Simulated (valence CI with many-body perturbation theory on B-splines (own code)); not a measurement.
## Sensitivity of CI+MBPT for Mt⁹⁶⁺

Computed by valence CI with perturbative core correlation (CI+MBPT): three valence electrons over a frozen Dirac-Fock core [Ne], radial functions for each j: 6 s, 6 p, 5 d, 3 f, 1 g, with the one-electron correlation potential Σ1 (screened to all orders), the two-electron term Σ2, the three-electron term Σ3, Breit, model QED; selected single and double excitations, second order for the rest, scaled by the run's own slope (own B-spline code, finite nucleus).

No measured spectrum was set against this ion. As an estimate, large intervals hold to a few tenths of a per cent, small ones and those within an open d or f shell to about a per cent.

The reference run has the lowest level (3s^2 3p1/2) J=1/2 and an ionisation energy of 18166.8 eV. Its largest variational space holds 2886 state functions.

Levels are named by their leading jj configuration (3d3/2^4 stands for four electrons in 3d with j = 3/2), which in mixed levels can hold well under half, so a name can repeat and another be missing. Letters in brackets count levels of one name in rising energy.

Changed runs:
A. orbitals per symmetry with explicit Σ2 and valence Breit (the others get mean screening factors) 5 → 3
B. size limit of the variational space 10000 → 3000
C. Breit term on → off
D. start configuration 3s2 3p1 → 3s2 3p2 (bad on purpose)

Excitation energies of the reference run in cm⁻¹, and shifts in cm⁻¹:

| Level | Reference | A | B | C |
| --- | --- | --- | --- | --- |
| (3s 3p1/2^2) J=1/2 | 2579170 | +105 | 0 | -163701 |
| (3s^2 3p3/2) J=3/2 | 20922500 | -66 | 0 | +228715 |
| (3s 3p1/2 3p3/2) J=3/2 [a] | 23048500 | -40 | 0 | +75736 |
| (3s 3p1/2 3p3/2) J=5/2 | 23301000 | -391 | 0 | +98862 |
| (3s 3p1/2 3p3/2) J=3/2 [b] | 23481300 | -178 | 0 | +127448 |
| (3s 3p1/2 3p3/2) J=1/2 | 23704700 | -129 | 0 | +73485 |
| (3s^2 3d3/2) J=3/2 | 24132600 | -118 | +0.1 | +188798 |
| (3s 3p1/2 3d3/2) J=3/2 [a] | 25800000 | -57 | 0 | +58833 |
| (3s 3p1/2 3d3/2) J=5/2 | 26075100 | -368 | 0 | +100802 |
| (3p1/2^2 3p3/2) J=3/2 | 26114600 | -37 | 0 | -21757 |
| (3s 3p1/2 3d3/2) J=1/2 | 26482600 | -202 | +0.1 | +69607 |
| (3s 3p1/2 3d3/2) J=3/2 [b] | 26690700 | -104 | 0 | +38666 |
| Ionisation energy (eV) | 18166.8 | -0.013 | 0 | +46.5 |

Run D: It gave no result: the electrons of core and valence do not add up to the charge. The program said: "core and valence hold 14 electrons, the ion has 13".

Run times: 3 of the runs behind this needed 7.2 to 8.8 s of wall time each, on one thread of Arm Neoverse V1. The hosts were shared with other jobs.
